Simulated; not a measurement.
Values are calculated unless marked as measured or tabulated.
Br2+, 33 electrons, occupied as [Ar] 3d10 4s2 4p2 5s1 (not the ground configuration). Level of theory: Dirac Kohn-Sham, PBEsol, spin-unpolarised, spherical densities, finite nucleus; open shells fill j = l - 1/2 first; Fermi nuclear charge, rms radius 4.1629 fm (a radial shooting solver on a logarithmic mesh with Libxc functionals).

Normalised radial functions P(r) = r R(r) (large component), r in bohr:

r	3p1/2	4d3/2
0.005181	0.0167	0.0000
0.00691	0.0270	0.0001
0.009217	0.0438	0.0001
0.01229	0.0706	0.0003
0.01627	0.1113	0.0007
0.02169	0.1746	0.0014
0.02893	0.2665	0.0031
0.03859	0.3909	0.0066
0.05147	0.5416	0.0134
0.0681	0.6879	0.0258
0.09083	0.7810	0.0483
0.1211	0.7266	0.0846
0.1616	0.4333	0.1363
0.2155	-0.1182	0.1979
0.2852	-0.7770	0.2505
0.3803	-1.3105	0.2683
0.5073	-1.4412	0.2190
0.6766	-1.1470	0.0884
0.9024	-0.6640	-0.1123
1.204	-0.2692	-0.3462
1.592	-0.0742	-0.5453
2.124	-0.0115	-0.6419
2.833	-0.0009	-0.5875
3.778	0.0000	-0.4177
5.039	0.0000	-0.2092
6.668	0.0000	-0.0688
8.893	0.0000	-0.0122
11.86	0.0000	-0.0010

3p1/2: eigenvalue -208.00 eV, 1 radial node at r = 0.204 bohr, <r> = 0.557 bohr, 90 % of the charge inside 0.851 bohr. 4d3/2 (empty): eigenvalue -14.310 eV, 1 radial node at r = 0.776 bohr, <r> = 2.71 bohr, 90 % of the charge inside 4.16 bohr.

Timing: the run behind this took 0.14 s (wall time) on one thread (processor not recorded).
